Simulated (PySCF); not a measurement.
Isomers of C6H8F3P. Method: PBE0-D3(BJ)/def2-SVP geometry optimisation, gas phase (PySCF). One conformer each; no zero-point energy, no entropy. No frequencies were run at this level. Point groups hold within 0.08 Å.

**Question.** Rank from lowest to highest electronic energy at this level (kcal/mol).
A. `[CH2:1]=[P@@:2]1([C:3]([F:4])=[C:5]([F:6])[F:7])[CH2:8][C@H:9]1[CH3:10]` with C1–P2–C3–F4 98°
B. `[F:1][C:2]([F:3])([F:4])[CH2:5][P:6]1[CH2:7][CH:8]=[CH:9][CH2:10]1` with C2–C5–P6–C7 -176°, C5–P6–C7–C8 84°, P6–C7–C8–C9 12°, C8–C9–C10–P6 -12°, C5–P6–C10–C9 -81°
C. `[CH:1]#[C:2][CH2:3][P:4]([CH2:5][CH3:6])[C:7]([F:8])([F:9])[F:10]` with C2–C3–P4–C5 -70°, C3–P4–C5–C6 -177°

**Answer.** B (0.0), C (48.3), A (96.2).

As drawn, the highest has a three-membered ring, which the lowest lacks.

```json
{"SMILES": "FC(F)(F)CP1CC=CC1", "E (Eh)": "-873.16569", "E rel (kcal/mol)": "0.0", "dipole (D)": "2.92", "point group": "C1", "A, B, C (MHz)": "2285, 685.0, 657.3"}
{"SMILES": "C#CCP(CC)C(F)(F)F", "E (Eh)": "-873.08870", "E rel (kcal/mol)": "48.3", "dipole (D)": "1.89", "point group": "C1", "A, B, C (MHz)": "1564, 825.4, 626.1"}
{"SMILES": "C=[P@@]1(C(F)=C(F)F)C[C@H]1C", "E (Eh)": "-873.01237", "E rel (kcal/mol)": "96.2", "dipole (D)": "2.19", "point group": "C1", "A, B, C (MHz)": "1756, 742.1, 680.5"}
```

**Question.** How do the relative energies change in single points at PBE0/pcSseg-1 (no added dispersion term) on the same geometries?

**Answer.** 
```json
{"SMILES": "FC(F)(F)CP1CC=CC1", "PBE0-D3(BJ)/def2-SVP (kcal/mol)": "0.0", "PBE0/pcSseg-1 (kcal/mol)": "0.0", "shift": "0.0"}
{"SMILES": "C#CCP(CC)C(F)(F)F", "PBE0-D3(BJ)/def2-SVP (kcal/mol)": "48.3", "PBE0/pcSseg-1 (kcal/mol)": "44.9", "shift": "-3.4"}
{"SMILES": "C=[P@@]1(C(F)=C(F)F)C[C@H]1C", "PBE0-D3(BJ)/def2-SVP (kcal/mol)": "96.2", "PBE0/pcSseg-1 (kcal/mol)": "94.3", "shift": "-1.9"}
```

Each column counts from its own lowest isomer. The order is unchanged; the largest shift is 3.4 kcal/mol.

Wall-clock times with 18 atoms in the input: PBE0/pcSseg-1 NMR shielding (3 runs), 44 to 74 s each; PBE0-D3(BJ)/def2-SVP geometry optimisation (3 runs), 2 to 8.5 min each. They ran on one thread of Arm Neoverse N1 or Arm Neoverse V2. This isn't a like-for-like benchmark. The hosts were shared with other jobs.
